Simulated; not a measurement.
A nudged elastic band was laid between two geometries of F2H2Si + H2O (8 atoms, charge 0, multiplicity 1).

Method: RKS PBE0-D4/def2-SVP.

| Property | Result |
| --- | --- |
| movable images | 7 |
| climbing image | yes |
| spring | 5.0 eV/Å² |
| optimiser | quadratic models (default) |
| start path | through a guess of the saddle point |
| force threshold | 0.05 eV/Å |
| iteration limit | 60 |
| end points | relaxed |

Initial state:

```xyz
8
Properties=species:S:1:pos:R:3
Si 0.226 -0.092 -0.042
H 0.406 -0.746 1.273
F 1.739 0.195 -0.558
F -0.392 1.407 0.116
H -0.424 -0.828 -1.142
O -2.143 -0.439 0.764
H -2.174 -0.456 1.728
H -2.441 0.452 0.538
```

Final state:

```xyz
8
Properties=species:S:1:pos:R:3
Si -0.186 -0.283 -0.678
H -1.658 0.885 2.734
F 1.357 -0.547 -0.302
F -0.460 1.252 -0.258
H -0.399 -0.471 -2.117
O -1.177 -1.277 0.150
H -1.245 -1.183 1.106
H -1.435 1.117 2.043
```

Q: What changes between the two ends?

A: Bonds broken: Si1–H2, O6–H8. Bonds formed: Si1–O6, H2–H8. F2H2Si + H2O becomes F2H2OSi + H2.

Q: Give the energies along the band, and the barrier.

A: The run converged. The highest image is number 4 of 0 to 8, 1.60 eV above the first end and 2.26 eV above the last; the last end lies 0.66 eV below the first. The profile has 2 maxima (images 1, 4) with wells between them (image 2): this band takes more than one step, which may be the mechanism or a detour left from its start path. Neighbouring images differ by up to 1.9 eV, so the band resolves the path poorly. A vibrational analysis at the climbing image gives one clearly imaginary mode, 1306i cm⁻¹: a first-order saddle point. The orbitals stay closed-shell, which can raise the energy where a bond breaks towards radicals; this wasn't checked here.

```csv
image,path coordinate (Å),energy (eV),Si1–H2 (Å),O6–H8 (Å),Si1–O6 (Å)
0,0.00,0.00,1.48,0.97,2.53
1,1.20,0.05,1.48,0.96,2.50
2,2.40,0.00,1.48,0.97,2.50
3,3.59,0.18,1.49,0.96,2.36
4,4.79,1.60,1.71,1.22,1.85
5,6.17,-0.35,2.75,2.09,1.64
6,7.54,-0.57,3.95,2.57,1.63
7,8.91,-0.64,3.49,3.10,1.63
8,10.29,-0.66,3.89,3.06,1.63
```

Q: What is the geometry of the highest image?

A: 
```xyz
8
Properties=species:S:1:pos:R:3:forces:R:3
Si -0.265 0.109 -0.078 0.01 0.00 -0.01
H 0.092 -0.166 1.575 0.00 0.01 0.00
F 1.309 -0.283 -0.262 0.00 -0.01 0.00
F -0.314 1.716 -0.132 0.00 0.00 0.00
H -0.758 -0.526 -1.325 0.00 0.00 0.00
O -1.864 -0.177 0.811 0.01 0.00 0.00
H -2.488 -0.857 0.520 0.00 0.00 0.00
H -0.914 -0.324 1.568 -0.01 -0.01 -0.01
```

The band took 32 iterations and roughly 11 core-minutes.

Run time: 11 min on 1 thread of AMD EPYC 7R43 64-Core Processor (Zen 3), with other jobs on the host, peak memory 0.15 GiB.
